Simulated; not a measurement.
All-electron atom: Ne3+ in 2s2 2p3 3p2 (not the ground configuration).

Calculated with a radial shooting solver on a logarithmic mesh with Libxc functionals: non-relativistic Kohn-Sham, OLYP, spin-polarised, spherical densities, point nucleus; open shells are filled with parallel spins first.

Energy parts (hartree):
total: -51.91484
kinetic: 51.82239
electron-nucleus: -122.82833
Hartree: 25.17869
exchange-correlation: -6.08759

Orbitals (lengths in bohr, moments of r in powers of bohr; r(90%) holds 90 % of the orbital's charge):
orbital  occ.  eigenvalue (hartree)  r(90%)
2s up       1              -5.56598    1.05
2s down     1              -5.22054    1.08
2p up       3              -5.06454   0.951
2p down     0              -4.56255    1.00
3p up       2              -1.28409    2.91

The highest occupied level is 3p up at -34.942 eV. The configuration is held as typed, so some empty levels lie below it. Summed over all electrons, <r^2> = 11.19 bohr^2, which gives a Langevin (diamagnetic) susceptibility term of -8.86 x 10^-6 cm^3/mol. Spin moment in Bohr magnetons: 5. The density falls to 0.001 e/bohr^3 at r = 3.43 bohr. Virial ratio -V/T = 2.00178. The electron density at the nucleus is 59.13 e/bohr^3.

Timing: the run behind this took 0.06 s of wall time on one thread (processor not recorded).
